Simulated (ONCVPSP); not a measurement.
How hard is this erbium (Er) ONCV potential?

```json
{"Element": "erbium", "Generator": "ONCVPSP 4.0.1", "Type": "optimised norm-conserving Vanderbilt (ONCV)", "Functional": "PBEsol", "Relativity": "fully relativistic", "Frozen core": "[Kr] 4d10", "Valence charge": "22", "Reference configuration": "4f12 5s2 5p6 6s2", "Partial waves": "5s+6s: rc 2.25 bohr, ncon 4, nbas 8, qcut 5.5 1/bohr, 3 projectors, debl 2.7 Ha; 5p: rc 1.90 bohr, ncon 5, nbas 8, qcut 6.7 1/bohr, 1 projector; d scattering state at 0.33 Ha: rc 2.40 bohr, ncon 4, nbas 7, qcut 3.6 1/bohr, 1 projector; 4f: rc 1.15 bohr, ncon 4, nbas 9, qcut 14.1 1/bohr, 1 projector", "Local potential": "polynomial inside 0.80 bohr (lpopt 5, dvloc0 0 Ha)", "Core correction": "Teter function, fcfact 3.25, rcfact 1.7"}
```

Open shells are filled in proportion to 2j + 1.

In the d channel the program set the typed energies aside and used 0.050 Ha (j = l + 1/2; the other j can differ).

For each optimised wave give the share of its norm inside rc, the residual kinetic energy above qcut (Ha) and the cutoffs (Ha) for errors of 10, 1, 0.1 and 0.01 mHa per electron.

```csv
wave,norm inside rc,residual KE,10 mHa,1 mHa,0.1 mHa,0.01 mHa
5s,0.976,1.4e-06,3.7,9.2,11.7,13.6
6s,0.077,2.8e-06,2.7,8.4,11.6,13.9
s projector 3,0.143,2.0e-04,9.2,13.0,17.3,38.3
5p j=3/2,0.781,8.1e-05,12.3,17.9,22.5,50.2
5p j=1/2,0.843,8.2e-05,7.8,17.5,22.5,50.6
d projector 1 j=5/2,0.065,7.5e-04,3.7,6.2,16.2,28.4
d projector 1 j=3/2,0.349,4.2e-03,5.5,12.2,26.9,31.5
4f j=7/2,0.806,1.9e-04,80.1,90.4,242.4,not reached
4f j=5/2,0.819,1.4e-04,80.1,90.2,118.4,not reached
```

The occupied waves need 90 Ha and 242 Ha for 1 and 0.1 mHa. Note: ghosts flagged at negative energy: s at -194.8 eV, p3/2 at -140.1 eV, p1/2 at -103.8 eV; GHOST(+) flagged for d5/2 at 61.8 eV. A true bound ghost makes a file unfit for plane-wave use. Tests left out (the all-electron energies of this program are off by 10 to 40 meV for near-neutral 4f atoms).

Run time: the ONCVPSP run behind this took 13 s of wall time on one thread (processor not recorded).
